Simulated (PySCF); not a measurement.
C4H3F3N2.
Numbering: `[F:1][C:2]([F:3])([F:4])[c:5]1[n:6][cH:7][cH:8][nH:9]1`

Geometry (GFN2-xTB, Å), atoms numbered from 1 in this order:
```
atom  x, y, z in Å
F1     2.269    0.952    0.599
C2     1.837   -0.204    0.051
F3     2.303   -1.189    0.828
F4     2.455   -0.317   -1.130
C5     0.351   -0.201   -0.063
N6    -0.379   -1.168   -0.549
C7    -1.660   -0.743   -0.461
C8    -1.703    0.509    0.090
N9    -0.410    0.851    0.343
H10   -2.463   -1.363   -0.800
H11   -2.520    1.161    0.315
H12   -0.079    1.711    0.751
```

NICS is the negative of the GIAO shielding at a point without a nucleus: at the ring centre (0) and 1 Å above and below it (1); zz is the component along the ring normal. Level: GIAO PBE0/pcSseg-1 (PySCF, non-relativistic, gas phase) on the GFN2-xTB geometry, one conformer.

Ring bond lengths (Å), with Mayer bond orders in brackets: C5–N6 1.306 (1.55), N6–C7 1.353 (1.38), C7–C8 1.368 (1.53), C8–N9 1.361 (1.16), N9–C5 1.360 (1.12).

Problem. Give the NICS values of each ring in ppm.

Solution. 
```
          ring                                                 type  NICS(0)  NICS(1), two faces  NICS(1)zz, two faces  rms pucker (Å)  centre to ring atoms, mean (Å)
C5–N6–C7–C8–N9  5-membered ring with 2 N; formal bonds all aromatic    -13.9       -11.8 / -11.8         -31.8 / -31.8            0.00                            1.15
```

Problem. What can be read from them?

Solution. 
- C5–N6–C7–C8–N9: mean NICS(1)zz -31.8 ppm, shielded. The ring is flat and has no four-coordinate atom; by the NICS criterion it is aromatic.

Problem. How equal are the bonds by HOMA? HOMA = 1 − mean of α(R − Ropt)² over the ring bonds, with Krygowski's 1993 parameters (CC: Ropt 1.388 Å, α 257.7 Å⁻²; CN: Ropt 1.334 Å, α 93.52 Å⁻²).

Solution. 
- C5–N6–C7–C8–N9: HOMA 0.93; the largest term is that of C7–C8, α(R − Ropt)² = 0.10. The geometric and the magnetic index point the same way.

Problem. At the second NICS(1) probe listed for ring C5–N6–C7–C8–N9, 1 Å off the ring, what do the in-plane components average?

Solution. The isotropic value is a third of the trace: (3 × -11.8 − (-31.8))/2 = -1.8 ppm.

Time and hardware: the PBE0/pcSseg-1 NMR shielding run behind this (12 atoms in its input) took 14 s (wall time) on one thread (processor not recorded).
